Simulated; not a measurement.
One change: `BOC=C` becomes `C=COBO`.

PBE0-D4/def2-TZVP geometries, multiplicity 1. Each molecule was computed in one conformer, which needn't be the lowest.

| property | `BOC=C` |
| --- | --- |
| HOMO energy (ωB97M-V/def2-TZVPP) / eV | -9.75 |
| size of the dipole moment (PBE/def2-TZVPP) / D | 1.10 |
| HOMO energy (PBE0/def2-TZVPP) / eV | -7.51 |
| LUMO energy (B3LYP/def2-TZVPP) / eV | -1.08 |
| HOMO–LUMO gap (ωB97M-V/def2-TZVPP) / eV | 10.82 |
| HOMO–LUMO gap (B3LYP/def2-TZVPP) / eV | 6.21 |

(1) Give the same properties after the change, and the shifts. (Best estimate.)

Results:

(1) Computed: 
```tsv
property	`C=COBO`	shift
HOMO energy (ωB97M-V/def2-TZVPP) / eV	-9.54	0.21
size of the dipole moment (PBE/def2-TZVPP) / D	1.56	0.46
HOMO energy (PBE0/def2-TZVPP) / eV	-7.26	0.25
LUMO energy (B3LYP/def2-TZVPP) / eV	-0.07	1.01
HOMO–LUMO gap (ωB97M-V/def2-TZVPP) / eV	11.66	0.84
HOMO–LUMO gap (B3LYP/def2-TZVPP) / eV	6.97	0.76
```

With PBE0 the HOMO rises by 0.25 eV and the LUMO rises by 1.02 eV, so the gap widens by about 0.77 eV. PBE moves the HOMO by 0.35 eV and ωB97M-V by 0.21 eV. The zero-point energy changes by 18.7 kJ/mol with +3 modes. Dipoles are sizes alone; their direction can turn.

B3LYP here is the variant with VWN-RPA as its local correlation; programs differ in this.

Positive LUMOs are unbound, so they and the gaps depend on the basis.

Wall times of runs on species here (9 to 10 atoms): PBE0-D4/def2-TZVPP single point (2 runs), 0.9 to 3.2 s each; B97M-V/def2-TZVPP single point (2 runs), 2.2 to 12 s each; PBE0-D4/def2-TZVP relaxation (2 runs), 6 to 33 s each; PBE0-D4/def2-TZVP vibrational analysis (2 runs), 33 s to 2.6 min each. They ran on 2 to 4 threads of Arm Neoverse V2 (where recorded). Some hosts were shared, so the times are rough. The program was a development build.
